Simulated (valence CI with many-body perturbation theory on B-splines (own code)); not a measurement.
Level structure of Bh XXVI

Calculated by configuration interaction combined with many-body perturbation theory (CI+MBPT): four valence electrons over a frozen Dirac-Fock core [Xe] 4f14 5d10, a basis of 7 s, 7 p, 7 d, 7 f, 4 g, 2 h functions for each j, with the one-electron correlation potential Σ1 (screened to all orders), the two-electron term Σ2, the three-electron term Σ3, Breit, model QED; selected single and double excitations, second order for the rest, scaled by the run's own slope (own B-spline code, finite nucleus).

No measured spectrum was set against this ion. As an estimate, terms of the open shell hold to a few per cent of their energy, and close levels can change places; configurations with another count of f electrons can be misplaced by thousands of cm⁻¹. The start configuration was taken from a lighter ion of the sequence.

Levels 136 to 180 of 193, with energies above the lowest level, (5f5/2^2 6s^2) J=4. "Leading %" is the weight of the configuration and term that name the level; weights of strongly mixed levels are sums over their largest components and can fall short. In the jj column 3d3/2^4 stands for four electrons in 3d with j = 3/2. Lifetimes count E1, E2, E3, M1 and M2 decay at the calculated energies, and are blank where another channel may lead or the interval is too uncertain; long ones can be off by a factor of two.

```tsv
No.	Configuration	Term	J	E (cm⁻¹)	Leading %	Second component	Lifetime	g	Leading jj
136	5f³6s	¹D°	2	201900	40	28 % 5f³6s ³F°	1.78 μs	0.947	5f5/2 5f7/2^2 6s (53 %)
137	5f⁴	³H	5	202150	40	22 % 5f⁴ ¹H	1.45 μs	1.019	5f5/2^2 5f7/2^2 (84 %)
138	5f⁴	³G	3	203340	38	33 % 5f⁴ ³F	1.06 μs	1.003	5f5/2^2 5f7/2^2 (83 %)
139	5f⁴	³K	7	203500	58	27 % 5f⁴ ⁵I	6.59 μs	1.041	5f5/2 5f7/2^3 (87 %)
140	5f⁴	³G	4	203890	54	18 % 5f⁴ ³H	1.32 μs	1.037	5f5/2^2 5f7/2^2 (80 %)
141	5f⁴	³F	2	206010	36	27 % 5f⁴ ⁵D	874 ns	1.046	5f5/2^2 5f7/2^2 (78 %)
142	5f⁴	⁵D	3	206540	30	28 % 5f⁴ ³F	1.27 μs	1.124	5f5/2^2 5f7/2^2 (72 %)
143	5f⁴	⁵I	8	208010	34	24 % 5f⁴ ³M	8.35 μs	1.078	5f5/2 5f7/2^3 (64 %)
144	5f⁴	⁵D	0	211500	49	29 % 5f⁴ ³P	2.00 μs		5f5/2^2 5f7/2^2 (85 %)
145	5f⁴	¹L	8	211540	52	36 % 5f⁴ ³K	1.75 μs	1.062	5f5/2^2 5f7/2^2 (78 %)
146	5f⁴	³K	7	213780	61	35 % 5f⁴ ³I	1.37 μs	1.058	5f5/2^2 5f7/2^2 (95 %)
147	5f⁴	³F	3	218240	47	25 % 5f⁴ ³D	1.82 μs	1.106	5f5/2^2 5f7/2^2 (64 %)
148	5f⁴	³H	5	219460	45	34 % 5f⁴ ³G	709 ns	1.072	5f5/2^2 5f7/2^2 (68 %)
149	5f⁴	³H	6	220310	36	27 % 5f⁴ ¹I	1.91 μs	1.072	5f5/2^2 5f7/2^2 (65 %)
150	5f⁴	³G	4	220540	49	16 % 5f⁴ ³H	1.43 μs	1.041	5f5/2 5f7/2^3 (58 %)
151	5f⁴	³P	2	221830	41	27 % 5f⁴ ³F	1.73 μs	1.254	5f5/2 5f7/2^3 (81 %)
152	5f⁴	³D	1	221890	51	37 % 5f⁴ ³P	1.32 μs	0.811	5f5/2 5f7/2^3 (88 %)
153	5f⁴	³G	4	223180	32	22 % 5f⁴ ³H	357 ns	1.035	5f5/2^2 5f7/2^2 (59 %)
154	5f⁴	³L	9	223650	71	29 % 5f⁴ ³M	13.5 μs	1.080	5f5/2 5f7/2^3 (100 %)
155	5f⁴	³I	5	225260	30	16 % 5f⁴ ³G	2.20 μs	1.076	5f5/2 5f7/2^3 (83 %)
156	5f⁴	³F	3	225760	43	35 % 5f⁴ ³D	2.24 μs	1.169	5f5/2 5f7/2^3 (78 %)
157	5f⁴	³F	2	226780	32	28 % 5f⁴ ³P	447 ns	1.109	5f5/2^2 5f7/2^2 (66 %)
158	5f⁴	³H	6	227140	44	32 % 5f⁴ ³I	2.21 μs	1.087	5f5/2 5f7/2^3 (63 %)
159	5f⁴	³P	1	229200	51	32 % 5f⁴ ³D	333 ns	1.164	5f5/2^2 5f7/2^2 (73 %)
160	5f³6s	³F°	2	230250	81	9 % 5f³6s ³D°	1.11 μs	0.747	5f5/2 5f7/2^2 6s (50 %)
161	5f³6s	³F°	3	232450	63	24 % 5f³6s ¹F°	1.01 μs	1.075	5f5/2 5f7/2^2 6s (50 %)
162	5f⁴	³I	7	235060	46	44 % 5f⁴ ¹K	2.74 μs	1.059	5f5/2 5f7/2^3 (95 %)
163	5f³6s	³F°	4	235130	67	14 % 5f³6s ¹G°	1.46 μs	1.205	5f7/2^3 6s (80 %)
164	5f⁴	³F	4	235230	24	22 % 5f⁴ ³H	420 ns	1.127	5f5/2 5f7/2^3 (61 %)
165	5f⁴	¹N	10	238750	56	43 % 5f⁴ ³M	48.3 μs	1.041	5f5/2 5f7/2^3 (92 %)
166	5f⁴	¹G	4	240970	44	33 % 5f⁴ ³F	1.23 μs	1.084	5f5/2 5f7/2^3 (73 %)
167	5f⁴	³H	6	241240	45	22 % 5f⁴ ⁵G	1.11 μs	1.126	5f5/2 5f7/2^3 (57 %)
168	5f⁴	¹D	2	242900	42	20 % 5f⁴ ³F	595 ns	1.036	5f5/2 5f7/2^3 (62 %)
169	5f⁴	³H	4	244330	28	21 % 5f⁴ ¹G	912 ns	1.068	5f5/2 5f7/2^3 (64 %)
170	5f⁴	³H	5	244610	40	27 % 5f⁴ ³G	789 ns	1.088	5f5/2 5f7/2^3 (78 %)
171	5f³6s	¹F°	3	244640	68	11 % 5f³6s ³G°	602 ns	1.008	5f7/2^3 6s (69 %)
172	5f⁴	³G	3	244660	56	30 % 5f⁴ ³F	925 ns	0.901	5f5/2 5f7/2^3 (82 %)
173	5f⁴	¹I	6	245620	38	32 % 5f⁴ ³H	1.84 μs	1.046	5f5/2 5f7/2^3 (87 %)
174	5f⁴	³G	5	247610	53	29 % 5f⁴ ³H	688 ns	1.103	5f5/2 5f7/2^3 (70 %)
175	5f⁴	¹D	2	250260	39	33 % 5f⁴ ³F	550 ns	0.989	5f5/2^2 5f7/2^2 (50 %)
176	5f⁴	³F	3	251860	33	29 % 5f⁴ ³G	705 ns	1.093	5f5/2 5f7/2^3 (83 %)
177	5f⁴	¹L	8	254820	47	46 % 5f⁴ ³K	1.52 μs	1.059	5f5/2 5f7/2^3 (83 %)
178	5f⁴	³H	6	258370	44	40 % 5f⁴ ¹I	563 ns	1.070	5f5/2^2 5f7/2^2 (71 %)
179	5f⁴	³F	4	258870	40	34 % 5f⁴ ¹G	396 ns	1.073	5f5/2^2 5f7/2^2 (51 %)
180	5f⁴	³K	8	258910	49	22 % 5f⁴ ¹L	3.09 μs	1.086	5f7/2^4 (78 %)
```

Where two levels of one J and parity lie close, their mixing, g and order are uncertain.

The calculation behind this needed 8.8 min of wall time on one thread of Intel Xeon at 2.3 GHz. The host was shared with other jobs.
